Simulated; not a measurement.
Task: All-electron atom: Ds in [Rn] 5f14 6d9 7s1 (a chosen configuration; the ground configuration is not known). All-electron calculation, Dirac Kohn-Sham, LDA (Slater exchange, Perdew-Wang correlation), spin-unpolarised, spherical densities, finite nucleus; open shells fill j = l - 1/2 first; Fermi nuclear charge, rms radius 6.05 fm (estimated from 0.836 A^(1/3) + 0.57 fm). Program: a radial shooting solver on a logarithmic mesh with Libxc functionals.

Spin-orbit splittings of the eigenvalues, e(l+1/2) - e(l-1/2), with zeta = 2 splitting/(2l+1) and mean radii in bohr:

shell  occ.  splitting (eV)  zeta (eV)  <r> j=l-1/2  <r> j=l+1/2
2p        6            9774       6516      0.03254      0.04557
3p        6            2352       1568       0.1021       0.1253
3d       10           411.7      164.7       0.1069       0.1133
4p        6           665.1      443.4       0.2324       0.2752
4d       10           109.6      43.84       0.2668       0.2783
4f       14           32.00      9.142       0.2577       0.2631
5p        6           188.3      125.5       0.4787       0.5641
5d       10           26.92      10.77       0.5996       0.6259
5f       14           5.369      1.534       0.7452       0.7640
6p        6           36.68      24.46        1.051        1.299
6d        9               ?          ?        1.840        2.035

Estimate the 6d splitting.

Result: 2.419 eV (zeta = 0.9675 eV).

Run time: the calculation behind this took 0.23 s of wall time on one thread (processor not recorded).
